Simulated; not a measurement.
Results of a calculation; reference values are marked as such.
Bi I, 83 electrons, occupied as [Xe] 4f14 5d10 6s1 6p3 6d1 (not the ground configuration). Code: a radial shooting solver on a logarithmic mesh with Libxc functionals. Model: scalar-relativistic Kohn-Sham, PBE, spin-polarised, spherical densities, point nucleus; open shells are filled with parallel spins first (spin-orbit coupling, left out, can overturn this in heavy ions).

X-ray form factor f0, the Fourier transform of the density (f0(0) = 83):

sin(theta)/lambda (1/angstrom),f0 (electrons)
0.05,81.228
0.1,77.986
0.15,74.144
0.2,70.131
0.25,66.212
0.3,62.469
0.4,55.599
0.5,49.652
0.6,44.643
0.8,36.813
1,30.759
1.25,24.769
1.5,20.379
2,15.432

Time and hardware: the calculation behind this took 0.48 s on one thread (processor not recorded).
